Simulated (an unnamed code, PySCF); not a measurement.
System: methanedithione, CS₂, net charge 0, singlet state. 
Structure (B3LYP-D3(BJ)/def2-TZVP (unnamed code) minimum search):
```
C
S 1 1.5527
S 1 1.5527 2 180.00
```

Property: vertical ionisation energy (to the doublet state of charge +1; each state is the SCF solution reached for its spin; the UHF <S^2> is 1.03 for the doublet (pure: 0.75)), in eV. Cores are frozen in MP2, double hybrids, RPA and coupled cluster. Open shells: UHF or UKS. Spin-orbit coupling is left out. Non-relativistic. 

| level | program | vertical ionisation energy (eV) |
|---|---|---|
| SVWN5/def2-TZVPD | unnamed code | 10.24 |
| r2SCAN/def2-TZVPD | unnamed code | 10.07 |
| B3LYP/def2-TZVPD | unnamed code | 10.05 |
| PBE0/def2-TZVPD | unnamed code | 10.05 |
| BHLYP/def2-TZVPD | unnamed code | 9.87 |
| CAM-B3LYP/def2-TZVPD | unnamed code | 10.04 |
| wB97X-V/def2-TZVPD | unnamed code | 10.04 |
| CCSD/aug-cc-pV(T+d)Z | unnamed code | 9.89 |
| CCSD(T)/aug-cc-pV(T+d)Z | unnamed code | 10.04 |

For comparison, minus the highest occupied orbital energy (PySCF): 6.95 eV at M06-L/def2-TZVPD, 7.29 eV at TPSSh/def2-TZVPD, 6.90 eV at BP86/def2-TZVPD.
